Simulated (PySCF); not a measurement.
Mapped SMILES: `[BH2:1][CH2:2][BH:3][B:4]([CH3:5])[CH3:6]`. Each H is labelled by its parent atom.

Geometry: PBE0-D3(BJ)/def2-SVP; GIAO shifts from PySCF 2.14.0 with density-fitted response routines, gas phase, non-relativistic, averaged over equivalent atoms.

At BP86/pcSseg-1 (157 basis functions, 19 s wall time on 1 thread of an x86-64 server CPU, shared host):
```json
{"atoms": "B4", "δ (ppm)": "100.6"}
{"atoms": "B3", "δ (ppm)": "93.6"}
{"atoms": "B1", "δ (ppm)": "78.2"}
{"atoms": "C2", "δ (ppm)": "65.3"}
{"atoms": "C5/C6", "δ (ppm)": "15.1"}
{"atoms": "H(B3)", "δ (ppm)": "9.42"}
{"atoms": "H(B1)", "δ (ppm)": "7.47"}
{"atoms": "H(C2)", "δ (ppm)": "3.83"}
{"atoms": "H(C5)/H(C6)", "δ (ppm)": "1.08"}
```

Shifts are taken against calculated references (same method and geometry level): ¹¹B (σref 95.26) against BF3·OEt2; ¹³C (σref 179.74) and ¹H (σref 31.27) against TMS.

Estimate the result of repeating the calculation with PBE0/def2-TZVP.

Answers


| atoms | δ at PBE0/def2-TZVP | change |
| --- | --- | --- |
| B4 | 100.5 | -0.1 |
| B3 | 95.6 | +2.0 |
| B1 | 78.3 | +0.1 |
| C2 | 60.2 | -5.1 |
| C5/C6 | 13.5 | -1.6 |
| H(B3) | 9.45 | +0.03 |
| H(B1) | 7.53 | +0.06 |
| H(C2) | 3.65 | -0.18 |
| H(C5)/H(C6) | 0.95 | -0.13 |

δ = σ(ref) − σ, references computed at the same level: ¹¹B (σref 102.62) against BF3·OEt2; ¹³C (σref 186.65), ¹H (σref 31.48) vs TMS.

The largest change is at C2 (sp3 CH2 bonded to 2 B). Cost: 252 basis functions, 32 s wall time on 1 thread of an Arm Neoverse V1, shared host.

A carbon bonded to boron is broadened by the quadrupolar boron nucleus and is often missing from a measured spectrum.
